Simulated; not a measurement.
The numbers below are computed, except where a source is named.
Species: the helium ion He+. Configuration: 2s1 (not the ground configuration).

Level of theory: scalar-relativistic Kohn-Sham, TASK exchange with Perdew-Wang LDA correlation, spin-polarised, spherical densities, finite nucleus; open shells are filled with parallel spins first; meta-GGA in the generalised Kohn-Sham scheme; Gaussian nuclear charge, rms radius 1.6755 fm (a radial shooting solver on a logarithmic mesh with Libxc functionals).

Energy parts (eV):
| part | energy |
|---|---|
| total | -14.291 |
| kinetic | 14.067 |
| electron-nucleus | -27.668 |
| Hartree | 4.211 |
| exchange-correlation | -4.902 |

Orbitals (lengths in bohr, moments of r in powers of bohr):
orbital  occ.  eigenvalue (eV)  <r^4>
2s up       1         -11.6716  155.5

The highest occupied level is 2s up at -11.672 eV. The density falls to 0.001 e/bohr^3 at r = 3.93 bohr. The spin density at the nucleus is 0.3309 e/bohr^3 (2s 0.3309). Summed over all electrons, <r^2> = 9.843 bohr^2, which gives a Langevin (diamagnetic) susceptibility term of -7.8 x 10^-6 cm^3/mol.

Run time: the run behind this needed 0.03 s (wall time) on one thread (processor not recorded).
